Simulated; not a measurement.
The structure below was handed to an optimiser as a first guess. [AsH3]+, start shape: trigonal planar.

```xyz
4

As     0.0000     0.0000     0.0000
H      1.5896     0.0000     0.0000
H     -0.7948     1.3767     0.0000
H     -0.7948    -1.3767     0.0000
```
Charge +1, spin multiplicity 2.

**Question.** What does the optimisation end at, by frozen-core CCSD(T)/def2-TZVP, unrestricted?

**Answer.** After 3 energy evaluations the energy has fallen by 6.72 kcal/mol and the intended bonds are there, in a shape that is trigonal planar. The end point (D3h): first-order saddle, 625i cm⁻¹. The lowest imaginary mode moves mainly H2, H3, H4. The symmetry of the start probably held the run here.
Displaced along the imaginary mode, the structure relaxes by a further 3.47 kcal/mol and now the bonds are those of the previous point, in a shape that is pyramidal, angles summing to 338° (now against before: another conformation or arrangement). The end point (C3v): minimum.

Final geometry:
Bonds (Å): As1–H2 1.493, As1–H3 1.493, As1–H4 1.493; angles (°): H2–As1–H3 112.7, H2–As1–H4 112.7, H3–As1–H4 112.7.

At the end point <S²> of the reference = 0.76. Bonds are judged by distance (1.2 times the sum of covalent radii, 1.32 for bridging hydrogen, 1.5 where pieces are held stiffly; atoms across a flat four-ring of two O, N, S or halogen bridges, and doubly bridged s-block atoms, are not joined).
